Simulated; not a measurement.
Consider the redistribution: `C[Si](C)(C)[Al]([F])[F]` + `FC(F)(F)C1=CC(C(F)(F)F)=[O+][Al-]([F])([Cl])[O]1` → `FC(F)(F)C1=CC(C(F)(F)F)=[O+][Al-]([F])([F])[O]1` + `C[Si](C)(C)[Al]([F])[Cl]`.

Calculated with an electronic-structure code (gas phase, PBE0-D4/def2-TZVP geometries, no zero-point term in ΔE). CBS: MP2 limit from def2 TZ/QZ plus the TZ coupled-cluster correction, frozen cores. Functionals use def2-TZVPP. Each species was taken in one conformer, which may not be the lowest.

`C[Si](C)(C)[Al]([F])[F]`:

Z-matrix (Å, degrees):
```
C
Si 1 1.880
H 1 1.095 2 109.8
H 1 1.093 2 111.8 3 119.5
H 1 1.093 2 111.5 3 -119.5
C 2 1.877 1 109.9 3 -61.7
C 2 1.881 1 109.1 3 58.8
Al 2 2.452 1 109.0 3 177.7
H 6 1.095 2 110.1 1 60.2
H 6 1.092 2 111.5 1 -59.6
H 6 1.092 2 111.5 1 -180.0
H 7 1.093 2 111.7 1 -178.5
H 7 1.094 2 109.8 1 -59.0
H 7 1.092 2 111.4 1 60.5
F 8 1.651 2 121.5 1 -58.7
F 8 1.650 2 123.3 1 121.4
```

`FC(F)(F)C1=CC(C(F)(F)F)=[O+][Al-]([F])([Cl])[O]1`:

```xyz
17

F     3.084   -1.632    0.751
C     1.780   -1.761    0.887
F     1.395   -2.899    0.308
F     1.487   -1.839    2.186
C     1.025   -0.579    0.257
C    -0.361   -0.582    0.332
C    -1.092    0.449   -0.238
C    -2.625    0.380   -0.142
F    -3.195    1.413   -0.729
F    -2.993    0.354    1.140
F    -3.061   -0.740   -0.720
O    -0.623    1.454   -0.838
Al    1.142    1.828   -1.085
F     1.481    1.754   -2.688
Cl    1.687    3.492    0.042
O     1.741    0.305   -0.285
H    -0.871   -1.397    0.824
```

`FC(F)(F)C1=CC(C(F)(F)F)=[O+][Al-]([F])([F])[O]1`:

Cartesian coordinates in Å:
```
F -2.386 2.641 0.261
C -1.795 1.697 0.965
F -2.727 0.884 1.466
F -1.147 2.260 1.985
C -0.808 0.886 0.108
C -0.111 -0.144 0.724
C 0.792 -0.907 -0.001
C 1.535 -2.033 0.737
F 0.653 -2.897 1.241
F 2.236 -1.520 1.749
F 2.355 -2.680 -0.066
O 1.072 -0.771 -1.222
Al 0.360 0.465 -2.350
F -0.564 -0.291 -3.474
F 1.523 1.531 -2.796
O -0.716 1.232 -1.100
H -0.272 -0.352 1.771
```

`C[Si](C)(C)[Al]([F])[Cl]`:

Z-matrix (Å, degrees):
```
C
Si 1 1.877
H 1 1.094 2 110.2
H 1 1.092 2 111.4 3 119.9
H 1 1.092 2 111.4 3 -119.9
C 2 1.880 1 110.0 3 60.2
C 2 1.880 1 110.0 3 -60.1
Al 2 2.452 1 109.0 3 -180.0
H 6 1.093 2 111.7 1 57.9
H 6 1.092 2 111.5 1 178.9
H 6 1.095 2 109.8 1 -61.6
H 7 1.093 2 111.7 1 -57.9
H 7 1.092 2 111.5 1 -178.9
H 7 1.095 2 109.8 1 61.6
F 8 1.651 2 121.8 1 -179.8
Cl 8 2.102 2 123.2 1 0.2
```

| level | ΔE (kJ/mol) | difference from CCSD(T)/CBS |
| --- | --- | --- |
| r2SCAN0-D4 | -4.5 | -1.1 |
| BHLYP-D4 | -3.3 | 0.1 |
| CAM-B3LYP-D4 | -2.1 | 1.3 |
| BLYP | -3.5 | -0.1 |
| r2SCANh | -4.6 | -1.2 |
| RPA@PBE/def2-TZVPP | -4.2 | -0.8 |
| CCSD(T)/def2-SVP | -3.8 | -0.4 |
| SCS-MP2/def2-TZVPP | -3.3 | 0.1 |
| SCS-MP2/def2-QZVPP | -3.1 | 0.3 |
| CCSD/CBS(def2) | -3.8 | -0.4 |
| CCSD(T)/CBS | -3.4 | 0 |

Largest T1 diagnostic among the species: 0.015.

Leaving LDA and LC-ωPBE aside and taking each functional with its dispersion term where it has one, the values, not all of them listed here, spread over 2.9 kJ/mol, from r2SCAN0-D4 to BLYP-D4.

CCSD(T)/CBS has its own doubt, a few kJ/mol and more with outer-core shells, so smaller differences from it don't rank the levels.

Wall-clock times of runs on species here (16 to 17 atoms): BLYP-D4/def2-TZVPP single point (4 runs), 2.2 to 9 s each on one NVIDIA H100 GPU, with 2 to 11 threads; LC-wPBE/def2-TZVPP single point (4 runs), 2.1 to 7.5 s each on one NVIDIA H100 GPU, with 2 to 11 threads; r2SCAN0-D4/def2-TZVPP single point (4 runs), 2.1 to 5.5 s each on one NVIDIA H100 GPU, with 2 to 11 threads; CCSD(T)/def2-SVP single point (4 runs), 3.9 to 7.5 s each on one NVIDIA H100 GPU, with 2 to 11 threads; PBE0-D4/def2-TZVP relaxation (4 runs), 12 to 28 s each on one NVIDIA H100 GPU, with 2 to 11 threads; PBE0-D4/def2-TZVP vibrational analysis (2 runs), 1.8 to 2.3 min each on one NVIDIA H100 GPU, with 2 threads. The processor was AMD EPYC 7R13 (where recorded). Some hosts and some GPUs were shared with other jobs. The program was a development build.
